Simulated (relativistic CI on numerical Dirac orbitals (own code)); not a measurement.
Md3+: O4,5 absorption edge

Computed with this model: Dirac-Coulomb-Breit CI, KLI orbitals optimised for each configuration, model QED, valence Slater integrals scaled by 0.7, multiplet model of core-to-valence dipole absorption; configurations [Rn] 5f12 → [Xe] 4f14 5d9 5f13 6s2 6p6; 80 K; Lorentzian 0.6 eV and Gaussian 0.3 eV FWHM. Energies are those of the free ion, without screening or charge transfer. The branching ratio is the share of the lower-energy edge in the whole absorption, uncertain by about 0.02 where the edges overlap. S is read from ⟨S²⟩ = S(S + 1).

Field parameters in Wybourne normalisation; cubic f-shell fields have B⁴₄ = √(5/14) B⁴₀ and B⁶₄ = −√(7/2) B⁶₀. The field is a parameter set, without covalency.

free ion: ground-state S = 0.98, centroid 143.63 eV. Peaks (eV, height): 139.1 (46), 143.3 (100), 145.9 (98).

Oh, B40 = -6450, B60 = -1270 cm⁻¹: ground-state S = 0.97, centroid 143.71 eV. Peaks (eV, height): 139.3 (48), 143.4 (100), 146.1 (88).

D3d, B20 = 1140, B40 = 2260, B43 = 4630, B60 = -1050, B63 = -410, B66 = 60 cm⁻¹: ground-state S = 0.97, centroid 143.66 eV. Peaks (eV, height): 139.3 (47), 143.3 (100), 146.0 (89).

C2v, B20 = -130, B22 = -370, B40 = 2490, B42 = -70, B44 = 190, B60 = 190, B62 = 430, B64 = -1490, B66 = 730 cm⁻¹: ground-state S = 0.97, centroid 143.64 eV. Peaks (eV, height): 139.2 (46), 143.3 (100), 145.9 (94).

D3d, B20 = 5630, B40 = -2420, B43 = 3760, B60 = -1360, B63 = -1970, B66 = -530 cm⁻¹: ground-state S = 0.97, centroid 143.69 eV. Peaks (eV, height): 139.2 (46), 143.4 (100), 146.0 (92).

Strongest unbroadened transitions for free ion:

```json
{"Energy (eV)": "139.11", "Relative strength": "46.2"}
{"Energy (eV)": "143.27", "Relative strength": "100.0"}
{"Energy (eV)": "145.87", "Relative strength": "98.3"}
{"Energy (eV)": "160.58", "Relative strength": "1.6"}
```
